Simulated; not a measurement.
Problem. Isoelectronic series with 53 electrons, all held in the configuration [Kr] 4d10 5s2 5p5, which need not be the ground one along the series. Calculated with a radial shooting solver on a logarithmic mesh with Libxc functionals: scalar-relativistic Kohn-Sham, r2SCAN, spin-unpolarised, spherical densities, finite nucleus; meta-GGA in the generalised Kohn-Sham scheme; Fermi nuclear charge, rms radius of each element as measured or else 0.836 A^(1/3) + 0.57 fm. Total energies (hartree) and orbital eigenvalues (hartree):

| ion | E (hartree) | 5p | 5s | 4d | 4p |
|---|---|---|---|---|---|
| I | -7117.11262 | -0.27076 | -0.66150 | -1.88998 | -4.80666 |
| Ba3+ | -8134.3608 | -1.56474 | -2.15580 | -4.29363 | -7.73802 |
| Sm9+ | -10404.9565 | -5.59565 | -6.62670 | -11.21032 | -15.79137 |
| Tb12+ | -11661.1300 | -8.24750 | -9.52791 | -15.61230 | -20.80594 |
| Er15+ | -13000.0732 | -11.30575 | -12.86153 | -20.61813 | -26.45827 |
| Lu18+ | -14423.8640 | -14.76551 | -16.62798 | -26.21939 | -32.74408 |
| W21+ | -15934.8029 | -18.62486 | -20.83120 | -32.41125 | -39.66315 |
| Ir24+ | -17535.2957 | -22.88374 | -25.47759 | -39.19107 | -47.21786 |
| Hg27+ | -19228.1194 | -27.54332 | -30.57576 | -46.55757 | -55.41237 |
| Bi30+ | -21016.4077 | -32.60574 | -36.13636 | -54.51044 | -64.25219 |
| Rn33+ | -22903.3473 | -38.07385 | -42.17158 | -63.05017 | -73.74401 |
| Ac36+ | -24893.5699 | -43.95105 | -48.69731 | -72.17752 | -83.89525 |
| U39+ | -26990.2371 | -50.24145 | -55.72857 | -81.89414 | -94.71469 |

Estimate the row of Pr6+.

Solution. E (hartree) -9229.9053; 5p -3.36054; 5s -4.16344; 4d -7.42730; 4p -11.42613.

Cost: 14 timed runs behind this took 0.15 to 0.2 s of wall time each (median 0.17 s), on one thread (processor not recorded).
